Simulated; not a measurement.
The numbers below are computed, except where a source is named.
C, 6 electrons, occupied as [He] 2s2 2p2. Code: a radial shooting solver on a logarithmic mesh with Libxc functionals. Model: non-relativistic Kohn-Sham, SOGGA, spin-polarised, spherical densities, point nucleus; open shells are filled with parallel spins first.

Local quantities along the radius. ELF = 1/(1 + alpha^2) is the electron localisation function; alpha = (tau - tau_W)/tau_unif compares the Pauli kinetic energy density with that of the uniform gas (summed over spins).

r (bohr),ELF,alpha
0.01159,1.000,0.001266
0.01438,1.000,0.001325
0.01784,1.000,0.001403
0.02215,1.000,0.001507
0.02749,1.000,0.001647
0.03411,1.000,0.001842
0.04234,1.000,0.002118
0.05255,1.000,0.002524
0.06522,1.000,0.003146
0.08094,1.000,0.004149
0.1005,1.000,0.005872
0.1247,1.000,0.009074
0.1547,1.000,0.01563
0.192,0.999,0.03068
0.2383,0.995,0.07032
0.2958,0.965,0.1911
0.3671,0.734,0.6019
0.4556,0.223,1.869
0.5655,0.074,3.535
0.7018,0.142,2.458
0.8781,0.541,0.9209
1.09,0.824,0.4618
1.353,0.888,0.3555
1.679,0.885,0.3608
2.083,0.835,0.4449
2.586,0.702,0.6508
3.209,0.447,1.112
3.983,0.175,2.168
4.943,0.042,4.748
6.135,0.007,12.15
7.614,0.001,39.14

On this mesh the ELF has minima near r = 0.57 bohr, which separate the shells, and maxima near 1.5 (0.89).

The run behind this needed 0.11 s of wall time on one thread of Intel Xeon Platinum 8488C. The host was shared with other jobs.
